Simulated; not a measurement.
Harmonic frequencies (cm⁻¹) at PBE0-D4/def2-TZVP from the program: 22, 94, 158, 190, 246, 290, 378, 451, 608, 609, 678, 882, 933, 967, 1043, 1228, 1251, 1412, 1437, 1490, 1500, 3032, 3043, 3067, 3108, 3119, 3959.

Each molecule was computed in one conformer, which needn't be the lowest.

(1) Which molecule is it?
A. `[CH3][Al]([CH3])[OH]`
B. `[AlH2][O]CCCl`
C. `[CH3][Al]([CH3])[C]#N`
D. `C[CH2][Al]([OH])[Cl]`

## Answers

(1) D.

Wall-clock times of runs on species here: PBE0-D4/def2-TZVP vibrational analysis (4 runs), 2.2 to 4.7 min each. They ran on 2 to 4 threads of Arm Neoverse V1 or Arm Neoverse V2 (where recorded). Some shared hosts; development build.
